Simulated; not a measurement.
`N[SiH]1CN1` + H₂S → `S[SiH]1CN1` + NH₃  (ligand exchange at the Si–N bond)

Program: an electronic-structure code. Geometries: PBE0-D4/def2-TZVP. ΔE: electronic, gas phase. CBS: MP2 limit from def2 TZ/QZ plus the TZ coupled-cluster correction, frozen cores. This one scheme is used for every species. Functionals use def2-TZVPP. B3LYP here is the variant with VWN-RPA as its local correlation; programs differ in this. HSE06 is defined as in plane-wave codes. Each species was taken in one conformer, which may not be the lowest.

| level | ΔE (kJ/mol) | difference from CCSD(T)/CBS |
| --- | --- | --- |
| LDA (SPW92) | -3.7 | -0.3 |
| PBE-D4 | -12.7 | -9.3 |
| revPBE-D4 | -13.5 | -10.1 |
| BLYP-D4 | -4.5 | -1.1 |
| r2SCAN-D4 | -6.3 | -2.9 |
| B97M-V | -5.7 | -2.3 |
| PBE0-D4 | -9.0 | -5.6 |
| B3LYP-D4 | -1.7 | 1.7 |
| r2SCANh-D4 | -5.4 | -2.0 |
| HSE06-D4 | -9.2 | -5.8 |
| BHLYP-D4 | 2.4 | 5.8 |
| CAM-B3LYP-D4 | 4.9 | 8.3 |
| ωB97X-V | -1.0 | 2.4 |
| ωB97M-V | -0.8 | 2.6 |
| B2PLYP | -0.5 | 2.9 |
| PBE-QIDH | -5.1 | -1.7 |
| PBE | -11.3 | -7.9 |
| revPBE | -13.4 | -10.0 |
| BLYP | -2.0 | 1.4 |
| PBE0 | -7.6 | -4.2 |
| B3LYP | 0.8 | 4.2 |
| r2SCANh | -5.1 | -1.7 |
| r2SCAN0 | -3.7 | -0.3 |
| CAM-B3LYP | 6.5 | 9.9 |
| LC-ωPBE | 0.1 | 3.5 |
| RPA@PBE/def2-TZVPP | -1.3 | 2.1 |
| HF/def2-SVP | 8.2 | 11.6 |
| CCSD/def2-SVP | -0.4 | 3.0 |
| CCSD(T)/def2-SVP | -2.9 | 0.5 |
| HF/def2-TZVPP | 10.3 | 13.7 |
| MP2/def2-TZVPP | -4.4 | -1.0 |
| SCS-MP2/def2-TZVPP | -0.6 | 2.8 |
| CCSD/def2-TZVPP | 1.3 | 4.7 |
| CCSD(T)/def2-TZVPP | -2.1 | 1.3 |
| HF/def2-QZVPP | 11.5 | 14.9 |
| MP2/def2-QZVPP | -4.7 | -1.3 |
| SCS-MP2/def2-QZVPP | -0.9 | 2.5 |
| HF/CBS(def2) | 11.6 | 15.0 |
| MP2/CBS(def2) | -5.7 | -2.3 |
| CCSD/CBS(def2) | 0.0 | 3.4 |
| CCSD(T)/CBS | -3.4 | 0 |

**Question.** What do rigid-rotor, harmonic-oscillator terms from PBE0-D4/def2-TZVP frequencies (298.15 K, 1 bar) make of the CCSD(T)/CBS value? (An estimate is asked.)

**Answer.** Computed: ΔZPE = +8.3 kJ/mol, ΔH = +4.6 kJ/mol, ΔS = -7 J/(mol·K), ΔG = +6.8 kJ/mol.

Largest T1 diagnostic among the species: 0.012.

From PBE to PBE0 (25 % exact exchange), in def2-TZVPP and without D4, ΔE moves by +3.7 kJ/mol. Leaving LDA and LC-ωPBE aside and taking each functional with its dispersion term where it has one, the values spread over 18.4 kJ/mol, from revPBE-D4 to CAM-B3LYP-D4. LDA lies +7.6 kJ/mol from PBE without D4. In def2-TZVPP, CCSD(T) changes the Hartree–Fock value by −12.4 kJ/mol (the triples alone add −3.4 kJ/mol) and MP2 changes it by −14.7 kJ/mol.

CCSD(T)/CBS has its own doubt, a few kJ/mol and more with outer-core shells, so smaller differences from it don't rank the levels.

Wall-clock times of runs on species here (3 to 10 atoms): BLYP-D4/def2-TZVPP single point (4 runs), 0.2 to 2.5 s each; CAM-B3LYP-D4/def2-TZVPP single point (4 runs), 0.25 to 5.5 s each; B3LYP-D4/def2-TZVPP single point (4 runs), 0.25 to 6 s each; wB97X-V/def2-TZVPP single point (4 runs), 0.45 to 11 s each; CCSD(T)/def2-QZVPP single point (2 runs), 8 to 10 s each; PBE0-D4/def2-TZVP vibrational analysis (4 runs), 2.9 s to 3.2 min each. They ran on 2 threads of various AMD EPYC and Intel Xeon processors (where recorded). Some hosts were shared with other jobs. The program was a development build.
